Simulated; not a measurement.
Reactions of C₇H₁₄, SMILES `CC/C=C(/C)CC`.

Isolated molecules relaxed with PBE0-D4/def2-TZVP; ΔE leaves out vibrations. CBS: MP2 limit from def2 TZ/QZ plus the TZ coupled-cluster correction, frozen cores. This one scheme is used for every species. Double bonds are as drawn, so ΔE can hold a change between cis and trans. Triplets are unrestricted, without spin–orbit coupling. For Ga outer-core shells are correlated without core-valence functions, which leaves a few kJ/mol of doubt a bond. Scalar relativity is left out up to krypton. One conformer a species, not always the lowest.

(1) Order these by ΔE at CCSD(T)/CBS, lowest first. (Best estimate.)
A. `CC/C=C(/C)CC` → `CC/C=C/CC` + `[CH2]` (triplet)
B. `CC/C=C(/C)CC` + H₂ → `C/C=C(/C)CC` + CH₄
C. `CC/C=C(/C)CC` + H₂ → `C/C=C/CC` + `CC`
D. `CC/C=C(/C)CC` → `CCC=C(C)C` + `[CH2]` (triplet)
E. `CC/C=C(/C)CC` → `C=C(C)CC(C)C`
F. `CC/C=C(/C)CC` + `C[NH][GaH][CH3]` → `CC[N](C)[GaH][CH3]` + `C/C=C/CC`

Largest T1 diagnostic: 0.013, for `C[NH][GaH][CH3]`.

Results:

(1) B (-67.6 kJ/mol), C (-52.1 kJ/mol), E (-0.2 kJ/mol), F (+26.4 kJ/mol), D (+434.1 kJ/mol), A (+442.3 kJ/mol).

Wall times of runs on species here: PBE0-D4/def2-TZVP relaxation (12 runs), 0.15 to 76 s each. They ran on 2 to 4 threads of various AMD EPYC and Intel Xeon processors (where recorded), plus one NVIDIA H100 GPU for 6 of the runs. Some shared hosts and GPUs; development build.
